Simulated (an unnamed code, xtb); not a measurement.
Two isomers of C3H3BBrNO

Structure X is `Bc1ocnc1Br`, a singlet and structure Y is `Bc1ncc(Br)o1`, a singlet. Both are isolated molecules in the gas phase, relaxed with r2SCAN-D4/def2-SVP; the shapes shown needn't be the lowest conformers.

X (Å):

```xyz
10

C    -1.5393    0.1475   -1.5858
C    -2.2045   -0.9985    0.1433
C    -2.8421    0.4664   -1.2035
B    -0.5896    0.6050   -2.6729
Br   -3.9652    1.7098   -2.0090
N    -3.2450   -0.2544   -0.1249
O    -1.1609   -0.8295   -0.6604
H    -0.9623    1.4489   -3.4456
H     0.5113    0.1233   -2.7470
H    -2.1084   -1.7309    0.9459
```

Y (Å):

```xyz
10

C    -1.2438   -0.0134   -1.5800
C    -2.4857    0.3423    0.1417
C    -3.3109    0.2052   -0.9594
B    -0.1051   -0.2418   -2.5720
Br   -5.1473    0.2770   -1.1444
N    -1.2048    0.2011   -0.2770
O    -2.5641   -0.0160   -2.0386
H     1.0204   -0.2345   -2.1509
H    -0.3561   -0.4212   -3.7351
H    -2.7682    0.5302    1.1769
```

Energies in hartree; the thermal terms are from GFN2-xTB frequencies at re-optimised GFN2-xTB minima (ideal gas, soft modes damped towards free rotors, one conformer each, 298.15 K, 1 atm) and include the zero-point energy:

|  | X | Y |
| --- | --- | --- |
| E, CCSD(T)/def2-SVP | −2842.301801 | −2842.292365 |
| E, MP2/def2-SVP | −2842.236028 | −2842.227754 |
| E, MP2/def2-TZVPP | −2843.091254 | −2843.083916 |
| zero-point energy | 0.057872 | 0.057406 |
| H(298 K) − E | 0.065372 | 0.065030 |
| G(298 K) − E | 0.026121 | 0.025506 |

Problem. Correct the CCSD(T) difference for the basis set by the MP2 change, then work out ΔE, ΔE₀, ΔH and ΔG for X → Y in kJ/mol (1 Eh = 2625.50 kJ/mol) and the equilibrium ratio [Y]/[X].

Solution. 1. Differences Y − X: CCSD(T) +0.009436, MP2 in the small set +0.008274, MP2 in the large set +0.007338 Eh.
2. ΔE = +0.009436 + (+0.007338 − (+0.008274)) = +0.008500 Eh = +22.32 kJ/mol.
3. ΔE₀ = ΔE + ΔZPE = +0.008500 + (−0.000466) Eh = +21.09 kJ/mol.
4. ΔH = ΔE + (−0.000342) Eh = +21.42 kJ/mol.
5. ΔG = ΔE + (−0.000615) Eh = +20.70 kJ/mol, so ΔS = (ΔH − ΔG)/T = +2.4 J/(mol K).
6. kT = 0.9442 mEh, so K = [Y]/[X] = exp(−ΔG/kT) = exp(−8.35) ≈ 2.4 × 10^−4.

Structure X is favoured at this temperature. An error of 4 kJ/mol in ΔG would change K by a factor of 5. Mirror images and further conformers aren't counted.

As drawn, both hold the same kinds of bond in the same numbers.

Other levels gave ΔE = +16.8 (GFN2-xTB); +9.6 (HF/STO-3G, GFN2-xTB geometries); +21.0 (r2SCAN-D4/def2-SVP//GFN2-xTB); +21.3 (r2SCAN-D4/def2-SVP); +31.0 (HF/def2-SVP); +21.7 (MP2/def2-SVP); +24.8 (CCSD(T)/def2-SVP) kJ/mol. The correlated steps freeze 15 core orbitals; the filled d shell of Br is correlated, in a basis made for valence electrons. Programs: unnamed code, xtb 6.7.1.

Wall-clock times with 10 atoms in the input: unnamed code (10 runs), 0.24 to 20 s each. They ran on 2 threads of Intel Xeon 6975P-C (Granite Rapids). Each time covers all that its run computed. The hosts were shared, and the unnamed code was a development build.
